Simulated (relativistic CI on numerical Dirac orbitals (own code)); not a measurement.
**Og⁵⁷⁺: q coefficients and field-shift factors**

Calculated at this level of theory: Dirac-Coulomb-Breit CI, KLI orbitals optimised for each configuration, derivatives by finite differences, unscaled Slater integrals, QED left out (own radial code, finite nucleus).

Configurations in the expansion (outside the closed core [Kr] 4d10): 4f14 5s, 4f14 5p, 4f13 5s2, 4f14 5d, 4f14 5f, 4f12 5s 5p2, 4f13 5s 5p, 4f13 5p2. Levels of other configurations are missing.

With x = (α/α₀)² − 1 an excitation energy changes as ω = ω₀ + qx; K = 2q/ω₀ is the relative enhancement. Terms are leading LS components, so labels can repeat. The field-shift factor is F = δν/δ⟨r²⟩ for the transition from the lowest level.

Lowest level 4f14 5s 2S_1/2.

```
            Level  ω₀ (cm⁻¹)    q (cm⁻¹)      K  F (GHz/fm²)
  4f14 5p 2P°_1/2    1039044       93060  0.179       -49800
 4f13 5s2 2F°_7/2    3558198  -7.832e+06   -4.4        70400
 4f13 5s2 2F°_5/2    3964483  -7.468e+06  -3.77        70700
  4f14 5p 2P°_3/2    4287681   6.331e+06   2.95       -68800
4f13 5s 5p 4D_7/2    4484657  -7.777e+06  -3.47        20900
4f13 5s 5p 2G_9/2    4558664  -7.754e+06   -3.4        20800
4f13 5s 5p 2G_7/2    4562076  -7.744e+06  -3.39        20700
4f13 5s 5p 2D_5/2    4566010  -7.747e+06  -3.39        20700
4f13 5s 5p 4G_5/2    4893372  -7.411e+06  -3.03        21200
4f13 5s 5p 2G_7/2    4967148  -7.388e+06  -2.97        21000
4f13 5s 5p 2F_5/2    4974505  -7.372e+06  -2.96        20900
4f13 5s 5p 4F_3/2    4978281  -7.372e+06  -2.96        21000
 4f13 5p2 2F°_7/2    5648046  -7.647e+06  -2.71       -29200
```

At this charge energies of transitions that change n are usually good to better than 1 %, and those within a shell (Δn = 0) to a few per cent.
